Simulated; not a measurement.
```yaml
crystal:
  periodic: [false, false, false]
  atoms:
    - {symbol: Mg, position_ang: [0.195326, 0.168762, 1.711255]}
    - {symbol: Mg, position_ang: [1.429062, 0.026548, -1.050893]}
    - {symbol: Mg, position_ang: [-1.626629, -0.197249, -0.680042]}
    - {symbol: N, position_ang: [0.085263, -1.000205, 0.098971]}
    - {symbol: N, position_ang: [-0.083023, 1.002144, -0.079291]}
basis:
  gaussian: {orbitals: def2-TZVP, initial_orbitals: start.molden}
magnetization: {spin_polarized: true, initial_magnetization: 2}
hamiltonian: {xc: pbe}
correlation: {method: rpa}
scf: {omitted_lower_state_checks: [starts]}
```

The file start.molden holds the orbitals of an earlier run on this structure, at another level or in another basis.

```sh
$ dft run in.yaml --threads 4 --pin off --events-out ev --progress --plain --max-ram 3916MiB
```

Output, abridged:

```
Functional definition: PBE
1222 factors; integrals over basis functions are off by at most 1.3e-3 eV
mean field evaluation 1: about -19298.1391 eV, gradient 6.7e0 eV
mean field evaluation 2: about -19298.2601 eV, gradient 1.7e-1 eV
mean field evaluation 4: about -19298.2636 eV, gradient 3.0e-3 eV
mean field evaluation 8: about -19298.2636 eV, gradient 2.2e-6 eV
mean field -19298.26361199 eV, -709.1981069078 hartree, gradient 2.2e-6 eV, S^2 2.007394; 0 other end points of the search recorded, 0 dependent functions left out
5 core orbitals not correlated: weight in the atoms' cores, before any rotation towards them, 1.000 or more for the frozen orbitals, at most 0.000 for the correlated occupied ones
reference -19253.88558261 eV, -707.5672444085 hartree; 21, 19 occupied and 132, 134 virtual orbitals, 1222 factors
Error: the energy between an occupied orbital and the lowest state that it is excited into in its spin channel is -0.1613 eV and must be positive: a state without a gap has no random-phase energy
```

Question: Can the result of this run be used?

Answer: No. The run stopped with an error. The reference has no gap: an occupied orbital lies above an empty one, and the correlation energy can't be formed.

The calculation behind this (5 atoms in its input) lasted 5 s of wall time on 4 threads of Arm Neoverse N1. The host was shared with other jobs. The program was a development build.
